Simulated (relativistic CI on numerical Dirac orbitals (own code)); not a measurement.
Radial Dirac CI calculation of Rh III.

Command:

```sh
python run_levels.py task.json out
```

Input:

```
atom Rh  Z=45  charge=2  electrons=43
nucleus A=103  rms_radius_fm=4.4945
hamiltonian dirac-coulomb  breit=on  qed=on  c_scale=1
orbitals kli  potential=per-configuration
slater_scale 1
correlation none
mixing on
grid step=0.0125 r_max=67.1
scf mixing=0.7 start=bare max_iterations=150 tolerance=2e-08 node_fill=0.05
configurations
  [Kr] 4d7
  [Kr] 4d6 5s
  [Kr] 4d6 5p
end
```

Output:

```
SCF 1: [Kr] 4d7
 iter      energy (Ha)   residual   last orbital (Ha)
    1     -4233.411262   1.24e+01    -63.53163
    2     -4773.669218   2.61e+00    -10.11015
    3     -4778.768532   9.42e-01     -1.27934
    4     -4780.411284   7.16e-01     -1.92012
    5     -4781.755995   3.86e-02     -1.16871
    6     -4781.755613   6.19e-02     -1.18766
    7     -4781.763818   1.80e-03     -1.16411
    8     -4781.764038   8.78e-04     -1.16666
    9     -4781.763974   5.80e-06     -1.16570
   10     -4781.763974   3.91e-06     -1.16570
   11     -4781.763974   6.04e-07     -1.16571
   12     -4781.763974   5.42e-08     -1.16571
   13     -4781.763974   1.57e-10     -1.16571
SCF 2: [Kr] 4d6 5s
 iter      energy (Ha)   residual   last orbital (Ha)
    1     -4245.270158   1.23e+01    -41.27670
    2     -4774.338224   2.58e+00     -7.55652
    3     -4778.500431   9.49e-01     -1.21264
    4     -4780.451575   6.89e-01     -1.31960
    5     -4781.508459   2.37e-02     -0.91965
    6     -4781.511880   1.50e-02     -0.88879
    7     -4781.514375   4.42e-03     -0.88825
    8     -4781.514311   1.55e-03     -0.88374
    9     -4781.514165   2.17e-04     -0.88441
   10     -4781.514183   2.56e-05     -0.88453
   11     -4781.514181   5.96e-08     -0.88451
   12     -4781.514181   2.58e-08     -0.88451
   13     -4781.514181   2.18e-09     -0.88451
SCF 3: [Kr] 4d6 5p
 iter      energy (Ha)   residual   last orbital (Ha)
    1     -4243.302692   1.24e+01    -40.80990
    2     -4774.164471   2.57e+00     -6.91765
    3     -4778.349568   9.18e-01     -0.98310
    4     -4780.249911   6.73e-01     -0.93692
    5     -4781.294694   1.27e-02     -0.67440
    6     -4781.297551   1.66e-02     -0.66128
    7     -4781.296992   2.46e-03     -0.65891
    8     -4781.297165   3.00e-04     -0.65911
    9     -4781.297192   1.03e-05     -0.65899
   10     -4781.297191   8.38e-07     -0.65898
   11     -4781.297191   1.68e-07     -0.65898
   12     -4781.297191   2.99e-08     -0.65898
   13     -4781.297191   2.34e-10     -0.65898
orbital energies (Ha): 3p3/2 -18.5201  3d3/2 -12.2147  3d5/2 -12.0348  4s -4.0132  4p1/2 -2.9332  4p3/2 -2.7920  4d3/2 -1.1817  4d5/2 -1.1657
configuration averages (Ha): Dirac-Coulomb, Breit, QED
  4d7                          -4781.763974    3.073308    2.053146
  4d6 5s                       -4781.514181    3.074024    2.053732
  4d6 5p                       -4781.297191    3.073985    2.053276
levels: no., configuration, term, J, E (cm-1), weight
   1 4d7                    4F   9/2              0.0  0.98
   2 4d7                    4F   7/2           1992.3  0.99
   3 4d7                    4F   5/2           3302.1  0.99
   4 4d7                    4F   3/2           4141.6  0.98
   5 4d7                    4P   5/2          14148.0  0.97
   6 4d7                    4P   3/2          14252.3  0.81
   7 4d7                    2G   9/2          15100.8  0.90
   8 4d7                    4P   1/2          15520.4  0.92
   9 4d7                    2G   7/2          17027.8  0.98
  10 4d7                    2P   3/2          19575.5  0.55
  11 4d7                    2H   11/2         20337.5  1.00
  12 4d7                    2D   5/2          21578.3  0.96
  13 4d7                    2P   1/2          21815.4  0.93
  14 4d7                    2H   9/2          22244.7  0.92
lowest total energy -4776.728219 Ha
end: converged
```

Against the reference input this run has: SCF mixing 0.7, start potential bare. The reference run ends at -4776.728219 Ha with Breit and QED terms. The change (SCF mixing 0.7, start potential bare) leaves the energy and the levels as they were.

With so few configurations and no correlation, terms lie too far apart (by 10 to 50 % or more near neutrality), their order can be wrong, and levels of other configurations are missing. Terms and fine structure of an open d or f shell near neutrality can be off by tens of per cent either way.
